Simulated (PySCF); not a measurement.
**Po: ionisation energy**

Po [Xe] 4f14 5d10 6s2 6p4 (3P) → Po⁺ [Xe] 4f14 5d10 6s2 6p3 (4S), as a difference of total energies. All numbers are calculated (PySCF 2.14, scalar relativity through the core potential, in cc-pVTZ-PP with ECP60MDF (5s4p3d1f, 39 functions)). Correlated levels: valence: 5s2 5p6 5d10 frozen. The calculations carry no spin-orbit coupling.

```json
{"method": "UHF", "ionisation energy (eV)": "7.296"}
{"method": "TPSS", "ionisation energy (eV)": "8.300"}
{"method": "PBE", "ionisation energy (eV)": "8.320"}
{"method": "MP2 (valence)", "ionisation energy (eV)": "7.903"}
{"method": "SCS-MP2 (valence)", "ionisation energy (eV)": "7.958"}
{"method": "CCSD (valence)", "ionisation energy (eV)": "8.021"}
{"method": "CCSD(T) (valence)", "ionisation energy (eV)": "8.046"}
```

**Question.** How much does correlation contribute at CCSD(T) (valence)?

**Answer.** 8.046 − (7.296) = 0.750 eV, measured against UHF.

Spin-orbit coupling is strong in these open shells (close to jj coupling). The scalar numbers leave it out and a first-order estimate fails, so it can dominate the gap to the real levels.

Errors of the correlated levels include the incompleteness of this basis and the frozen core.

For comparison: 8.418 eV (measured; NIST Atomic Spectra Database, ionization energies).
